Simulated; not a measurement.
This geometry of C$_{2}$H$_{6}$Cl$_{2}$Ga (11 atoms, charge 0, multiplicity 2) is a first-order saddle point.

Level of theory: UKS PBE/def2-SVP.

```xyz
11
Properties=species:S:1:pos:R:3
Ga 0.104 0.138 0.044
H 0.322 0.852 1.659
Cl 1.910 -0.858 -0.678
C -1.640 -0.024 -0.909
H -1.985 -1.048 -0.647
H -2.341 0.689 -0.429
C -1.538 0.178 -2.422
H -2.523 0.015 -2.910
H -1.214 1.206 -2.684
H -0.818 -0.524 -2.888
Cl -0.197 -0.345 2.593
```

(1) Which two structures does it join? (They come from a converged band through this point; their orientation in space is the band's.)

(2) How far does it lie above each of them?

Answers

(1) Bonds broken: Ga1–H2, Ga1–Cl11. Bonds formed: H2–Cl11. C2H6Cl2Ga becomes C2H5ClGa + ClH.

Initial state:

```xyz
11
Properties=species:S:1:pos:R:3
Ga 0.207 0.146 0.449
H 0.374 1.701 0.277
Cl 1.537 -1.218 -0.627
C -1.721 -0.158 -0.822
H -1.826 -1.230 -0.579
H -2.341 0.515 -0.202
C -1.442 0.227 -2.234
H -2.373 0.077 -2.837
H -1.167 1.295 -2.341
H -0.654 -0.401 -2.693
Cl -0.515 -0.675 2.340
```

Final state:

```xyz
11
Properties=species:S:1:pos:R:3
Ga 0.206 0.626 -0.136
H 0.314 0.374 2.350
Cl 1.886 -0.446 -1.101
C -1.632 0.280 -0.971
H -2.000 -0.576 -0.365
H -2.265 1.158 -0.730
C -1.563 -0.030 -2.462
H -2.567 -0.303 -2.854
H -1.211 0.840 -3.054
H -0.879 -0.874 -2.680
Cl -0.210 -0.771 2.734
```

(2) 17.8 kcal/mol above the first and 3.9 kcal/mol above the second. This is the barrier of this one path; another mechanism may lie lower.

Run time: 3.3 min on 4 threads of Arm Neoverse V2 (shared host), peak memory 0.26 GiB.
